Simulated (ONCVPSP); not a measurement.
## Building the ONCV potential for Ti (LDA (Perdew-Wang 92), scalar-relativistic).

```
Element                 : titanium (Ti)
Generator               : ONCVPSP 4.0.1
Type                    : optimised norm-conserving Vanderbilt (ONCV)
Functional              : LDA (Perdew-Wang 92)
Relativity              : scalar-relativistic
Frozen core             : [Ar]
Valence charge          : 4
Reference configuration : 3d2 4s2
Partial waves           : 4s: rc 2.35 bohr, ncon 4, nbas 8, qcut 3.4 1/bohr, 2 projectors, debl 0.7 Ha; p scattering state at 0.06 Ha: rc 2.30 bohr, ncon 4, nbas 7, qcut 3.7 1/bohr, 2 projectors, debl 2.3 Ha; 3d: rc 2.15 bohr, ncon 5, nbas 10, qcut 8.5 1/bohr, 2 projectors, debl 3.3 Ha; f scattering state at 0.09 Ha: rc 1.90 bohr, ncon 5, nbas 9, qcut 5.9 1/bohr, 2 projectors, debl 3 Ha
Local potential         : polynomial inside 1.40 bohr (lpopt 4, dvloc0 6 Ha)
Core correction         : Teter function, fcfact 5.25, rcfact 1.15
```

Results:

- Cutoffs needed: 25 Ha and 29 Ha (the cutoffs (Ha) at which the residual kinetic energy of the hardest occupied pseudo-wave falls to 1 and 0.1 mHa per electron)
- Ghost test: ghosts flagged at negative energy: s at -59.4 eV, p at -14.8 eV; no localised positive-energy state flagged; a true bound ghost makes a file unfit for plane-wave use
- Configuration tests: 1 of 4 tests not solved or not reliable
- rms error of d²Exc/dni dnj: 24.10 mHa without and 15.18 mHa with the model core

Generation and tests took about 4.7 s on one core of a shared server CPU.
